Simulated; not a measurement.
Born–Oppenheimer molecular dynamics of C2H5BOS (10 atoms, charge 0, multiplicity 1). It starts at the highest image of a converged band. Of that band: The profile has 2 maxima (images 2, 5) with wells between them (image 3): this band takes more than one step, which may be the mechanism or a detour left from its start path. A structure lower than the last end lies on the path between it and the top, so the climb from that side starts below the end, which may itself be a saddle point or a shallow side well. Neighbouring images differ by up to 2.2 eV, so the band resolves the path poorly. A vibrational analysis at the climbing image gives one clearly imaginary mode, 1125i cm⁻¹: a first-order saddle point.

Computed with an electronic-structure code, RKS PBE0-D4/def2-SVP.

| Item | Value |
| --- | --- |
| ensemble | NVE (velocity Verlet) |
| time step | 0.5 fs |
| steps asked | 200 |
| starting velocities drawn for | 100 K |
| seed | 7091 |

First frame:

```xyz
10
Properties=species:S:1:pos:R:3
O -2.043 0.573 0.182
C -0.397 -0.192 -0.579
C 0.453 -0.685 0.555
B 1.697 0.005 -0.121
S 0.697 1.075 -1.178
H -2.120 1.401 -0.315
H -1.689 -0.180 -0.637
H 0.198 -0.112 1.463
H 0.402 -1.759 0.791
H 2.885 -0.177 -0.159
```

Question: How far do the bonds stretch over the last three quarters of this one trajectory? (Pairs bonded in most of those frames.)

Answer: 
```json
{"bond": "O1–H6", "mean (Å)": "0.965", "spread (Å)": "0.015", "shortest": "0.94", "longest": "0.99"}
{"bond": "O1–H7", "mean (Å)": "0.966", "spread (Å)": "0.006", "shortest": "0.95", "longest": "0.98"}
{"bond": "C2–C3", "mean (Å)": "1.511", "spread (Å)": "0.013", "shortest": "1.49", "longest": "1.54"}
{"bond": "C2–S5", "mean (Å)": "1.757", "spread (Å)": "0.022", "shortest": "1.72", "longest": "1.79"}
{"bond": "C3–B4", "mean (Å)": "1.561", "spread (Å)": "0.011", "shortest": "1.54", "longest": "1.58"}
{"bond": "C3–H8", "mean (Å)": "1.103", "spread (Å)": "0.007", "shortest": "1.09", "longest": "1.12"}
{"bond": "C3–H9", "mean (Å)": "1.100", "spread (Å)": "0.013", "shortest": "1.08", "longest": "1.12"}
{"bond": "B4–S5", "mean (Å)": "1.807", "spread (Å)": "0.012", "shortest": "1.79", "longest": "1.83"}
{"bond": "B4–H10", "mean (Å)": "1.205", "spread (Å)": "0.010", "shortest": "1.19", "longest": "1.22"}
```

Mean temperature of the second half: 241 K. The conserved energy stayed within 0.065 meV per atom of its start (net change 0.04 meV per atom), so the integration is sound. The system heated up, since it started high on the potential surface and ran downhill. A run of 0.1 ps of so small a system gives no equilibrium averages. The orbitals stay closed-shell, which can raise the energy where a bond breaks towards radicals; this wasn't checked here.

Run time: 6.4 min on 2 threads of Arm Neoverse V2, on a shared host, peak memory 0.2 GiB.
